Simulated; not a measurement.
Values are calculated unless marked as measured or tabulated.
Spin polarisation of the 5f7 shell in Am. Start: [Rn] 5f(up 3.5, down 3.5) 7s2; electrons of 5f are moved from spin down to spin up, other shells keep equal spins. Level of theory: scalar-relativistic Kohn-Sham, r2SCAN, spin-polarised, spherical densities, finite nucleus; meta-GGA in the generalised Kohn-Sham scheme; Fermi nuclear charge, rms radius of each element as measured or else 0.836 A^(1/3) + 0.57 fm (a radial shooting solver on a logarithmic mesh with Libxc functionals).

moment (Bohr magnetons)  E - E(0) (eV)  e(5f up) (eV)  e(5f down) (eV)  7s down minus up (eV)  6p down minus up (eV)
0                                0.000         -2.427           -2.427                 0.000                 0.000
1                               -0.176         -2.765           -2.059                  0.061                  0.433
2                               -0.706         -3.073           -1.662                  0.123                  0.867
3                               -1.589         -3.352           -1.233                  0.188                  1.304
4                               -2.826         -3.597           -0.769                  0.256                  1.745
5                               -4.419         -3.804           -0.266                  0.330                  2.192

At moment 5 the spin-polarisation energy is -4.419 eV and the 5f exchange splitting 3.538 eV, that is 0.708 eV per Bohr magneton; E = -I m^2/4 would give I = 0.707 eV.

Run times: 7 timed runs behind this took 0.42 to 2.3 s of wall time each (median 0.45 s), on one thread (processor not recorded).
